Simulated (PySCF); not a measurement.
Task: What does the PBE0-D3(BJ)/def2-SVP structure of `[GeH3][SiH2]C=O` look like in three dimensions?

Result: 
```xyz
10
CH6GeOSi angstrom
O      1.3983   -1.7554   -0.1871
C      1.7584   -0.6050   -0.2251
Si     0.4855    0.8489   -0.0643
Ge    -1.6270   -0.2092    0.2057
H      2.8509   -0.3664   -0.3578
H      0.5787    1.6973   -1.2946
H      0.8795    1.6977    1.1047
H     -1.9211   -1.0929   -1.0165
H     -1.6068   -1.0766    1.4744
H     -2.7460    0.8409    0.3396
```

Any rigid rotation of these coordinates is as good. Atoms count from 1 in this order. Ge4 (germanium bonded to Si and 3 H) is tetrahedral (angles from 108.8° to 110.6°). Si3 (SiH2 silicon) is distorted tetrahedral (angles from 105.0° to 113.6°). The 4 heavy atoms lie in one plane (0.002 Å rms).

Bonds between heavy atoms (Å): O1=C2 1.206, C2–Si3 1.939, Si3–Ge4 2.378.

The calculation used PBE0-D3(BJ)/def2-SVP geometry optimisation, gas phase (PySCF 2.14.0).

Point group: Cs (every atom within 0.08 Å of its image). Stationary, but not proved a minimum. The numbers are those of one conformer (O1–C2–Si3–Ge4 0°).

The PBE0-D3(BJ)/def2-SVP geometry optimisation behind this (10 atoms in its input) needed 29 s on one thread of Arm Neoverse V2, with a peak memory of 0.44 GiB. The host was shared, so the time is rough.
